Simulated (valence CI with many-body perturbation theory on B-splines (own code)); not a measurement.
Results of a calculation; reference values are marked as such.
# Sensitivity of CI+MBPT for Rf71+

Method: relativistic CI+MBPT: five valence electrons over a frozen Dirac-Fock core [Ar] 3d10, radial functions for each j: 6 s, 6 p, 5 d, 3 f, 1 g, with the one-electron correlation potential Σ1 (screened to all orders), the two-electron term Σ2, the three-electron term Σ3, Breit, model QED; selected single and double excitations, second order for the rest, scaled by the run's own slope (own B-spline code, finite nucleus).

The last digits are not significant, and no measured levels were compared; by estimate large intervals hold to a few tenths of a per cent, small ones and those within an open d or f shell to about a per cent. Among the levels kept, up to 420 cm⁻¹ of a level comes from second order outside the variational space, and about a tenth of that is noise between levels of different J, which matters for small intervals.

The reference run has the lowest level (4s^2 4p1/2^2 4p3/2) J=3/2 and an ionisation energy of 5393.16 eV. Its largest variational space holds 10000 state functions.

Levels are named by their leading jj configuration (3d3/2^4 stands for four electrons in 3d with j = 3/2), which in mixed levels can hold well under half, so a name can repeat and another be missing. Letters in brackets count levels of one name in rising energy.

Changed runs:
A. scale of Σ2 1 → 0
B. size limit of the variational space 10000 → 3000; scale of Σ1 1 → 1.1; second order for the rest on → off
C. highest l in the core sums 6 → 7; averaging of valence orbitals over low configurations on → off
D. scale of Σ2 1 → 3 (bad on purpose)

Excitation energies of the reference run in cm⁻¹, and shifts in cm⁻¹:

```
                             Level  Reference      A      B        C       D
        (4s^2 4p1/2^2 4d3/2) J=3/2    2150280  +2612   +332      +70   -5283
        (4s^2 4p1/2^2 4d5/2) J=5/2    3200420  +7125  +1029      +68  -14423
        (4s^2 4p1/2 4p3/2^2) J=3/2    4872140  -5166   +887      -16  +10365
        (4s^2 4p1/2 4p3/2^2) J=5/2    4936300  -4472  +1157      -14   +8965
        (4s^2 4p1/2 4p3/2^2) J=1/2    5029620  -3515   +376      -25   +7053
        (4s^2 4p1/2^2 4f5/2) J=5/2    5520700  +7400   +196     +261  -14906
        (4s^2 4p1/2^2 4f7/2) J=7/2    5849470  +7022   +7.8     +299  -14131
        (4s 4p1/2^2 4p3/2^2) J=5/2    6389870  -3738  +1830     +6.0   +7369
        (4s 4p1/2^2 4p3/2^2) J=1/2    6590970   -254   +737     -3.0    +242
        (4s 4p1/2^2 4p3/2^2) J=3/2    6604630  +1986  +1785     +6.9   -4521
(4s^2 4p1/2 4p3/2 4d3/2) J=5/2 [a]    7005030  -2913  +1687      +51   +5817
(4s^2 4p1/2 4p3/2 4d3/2) J=3/2 [a]    7018460  -1930  +1531      +49   +3833
            Ionisation energy (eV)    5393.16  -0.67  +0.12  -0.0059   +1.36
```

Cost: 5 timed runs behind this took 20 to 30 s of wall time each (median 29 s), on one thread of Arm Neoverse V2. The hosts were shared, so the times are rough.
